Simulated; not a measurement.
Al2+, configuration [Ne] 3s1.

Calculated with a radial shooting solver on a logarithmic mesh with Libxc functionals: non-relativistic Kohn-Sham, TPSS, spin-polarised, spherical densities, point nucleus; open shells are filled with parallel spins first; meta-GGA in the generalised Kohn-Sham scheme.

Energy parts (hartree):
part                      energy
total                 -241.47769
kinetic                241.12287
electron-nucleus      -568.48347
Hartree                104.00142
exchange-correlation   -18.11850

Orbitals (lengths in bohr, moments of r in powers of bohr; r(90%) holds 90 % of the orbital's charge):
orbital  occ.  eigenvalue (hartree)      <r^4>  r(90%)
1s up       1             -56.42069  0.0009850   0.215
1s down     1             -56.41584  0.0009850   0.215
2s up       1              -4.76653     0.4097   0.988
2s down     1              -4.75784     0.4056   0.986
2p up       3              -3.33578     0.4789    1.02
2p down     3              -3.32734     0.4686    1.01
3s up       1              -0.89649      48.09    3.27

The highest occupied level is 3s up at -24.395 eV. Spin moment in Bohr magnetons: 1. Summed over all electrons, <r^2> = 9.261 bohr^2, which gives a Langevin (diamagnetic) susceptibility term of -7.33 x 10^-6 cm^3/mol. The electron density at the nucleus is 1403 e/bohr^3. The density falls to 0.001 e/bohr^3 at r = 3.37 bohr. The spin density at the nucleus is 4.087 e/bohr^3 (1s 0.101, 2s -0.020, 3s 4.006), a Fermi contact field of 214 T. Virial ratio -V/T = 2.00147.

Time and hardware: the run behind this took 0.1 s (wall time) on one thread (processor not recorded).
